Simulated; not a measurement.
Species: U52+. Configuration: [Kr] 4d4.

Method: non-relativistic Kohn-Sham, TPSS, spin-polarised, spherical densities, point nucleus; open shells are filled with parallel spins first (spin-orbit coupling, left out, can overturn this in heavy ions); meta-GGA in the generalised Kohn-Sham scheme; relativity is left out, which matters for an element this heavy; computed with a radial shooting solver on a logarithmic mesh with Libxc functionals.

Energy parts (eV):
total: -644624.18
kinetic: 644561.15
electron-nucleus: -1409958.35
Hartree: 129609.87
exchange-correlation: -8836.85

Orbitals (lengths in bohr, moments of r in powers of bohr; r(90%) holds 90 % of the orbital's charge):
orbital	occ.	eigenvalue (eV)	<r^2>	<r>	r(90%)	<1/r>
1s up	1	-103191.9	0.0003607	0.01643	0.0292	91.46
1s down	1	-103192.0	0.0003607	0.01643	0.0292	91.46
2s up	1	-20108.13	0.005531	0.06873	0.105	21.70
2s down	1	-20101.40	0.005531	0.06873	0.105	21.70
2p up	3	-19539.69	0.004063	0.05798	0.0934	21.73
2p down	3	-19534.68	0.004062	0.05797	0.0934	21.74
3s up	1	-6965.474	0.03236	0.1687	0.245	8.686
3s down	1	-6963.009	0.03230	0.1686	0.245	8.693
3p up	3	-6698.323	0.02945	0.1598	0.237	8.641
3p down	3	-6695.489	0.02941	0.1597	0.237	8.644
3d up	5	-6210.087	0.02218	0.1384	0.212	8.565
3d down	5	-6204.733	0.02218	0.1383	0.212	8.564
4s up	1	-3337.591	0.1219	0.3296	0.464	4.379
4s down	1	-3322.651	0.1222	0.3301	0.464	4.367
4p up	3	-3214.475	0.1192	0.3249	0.462	4.327
4p down	3	-3199.217	0.1196	0.3255	0.462	4.317
4d up	4	-2996.153	0.1108	0.3116	0.452	4.229
4d down	0	-2980.360	0.1111	0.3120	0.453	4.224

The highest occupied level is 4d up at -2996.2 eV. Spin moment in Bohr magnetons: 4. Summed over all electrons, <r^2> = 1.903 bohr^2, which gives a Langevin (diamagnetic) susceptibility term of -1.51 x 10^-6 cm^3/mol. The electron density at the nucleus is 5.627e+05 e/bohr^3. For comparison, the ionisation energy in NIST's Atomic Spectra Database is 3073 eV (theoretical). In exact Kohn-Sham theory the highest level is minus the ionisation energy; the functional's error, spin-orbit coupling or QED terms that a run lacks, the filling of open shells and the uncertainty of a tabulated value can all part the two.

The calculation behind this took 0.13 s of wall time on one thread (processor not recorded).
